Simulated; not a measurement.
Sm III, 60 electrons, occupied as [Xe] 4f6. Method: Dirac Kohn-Sham, PBE, spin-unpolarised, spherical densities, point nucleus; open shells are shared between the two j in proportion to 2j + 1; speed of light set to 274.072 atomic units (2 times the physical value, a model run); computed with a radial shooting solver on a logarithmic mesh with Libxc functionals.

Radial electron density D(r) = 4 pi r^2 rho(r):

```
   r/bohr * D(r) (the largest magnitude, 105, reaches the edge; | marks zero)
 0.001228 | *
 0.001624 |  *
 0.002149 |   *
 0.002843 |      *
 0.003762 |          *
 0.004978 |               *
 0.006587 |                      *
 0.008715 |                             *
  0.01153 |                                    *
  0.01526 |                                        *
  0.02019 |                                        *
  0.02671 |                                     *
  0.03534 |                                     *
  0.04676 |                                           *
  0.06187 |                                                    *
  0.08186 |                                                      *
   0.1083 |                                              *
   0.1433 |                                          *
   0.1896 |                                                *
   0.2509 |                                         *
    0.332 |                       *
   0.4392 |                    *
   0.5812 |                      *
    0.769 |              *
    1.017 |       *
    1.346 |    *
    1.781 |  *
    2.357 |*
    3.118 *
    4.126 *
    5.459 *
```

D(r) has 4 maxima, at r = 0.0175, 0.0738, 0.201, 0.550 bohr, and minima at 0.0321, 0.134, 0.396 bohr, inside which lie 1.98, 11.39, 29.28 electrons.

The run behind this took 0.2 s (wall time) on one thread (processor not recorded).
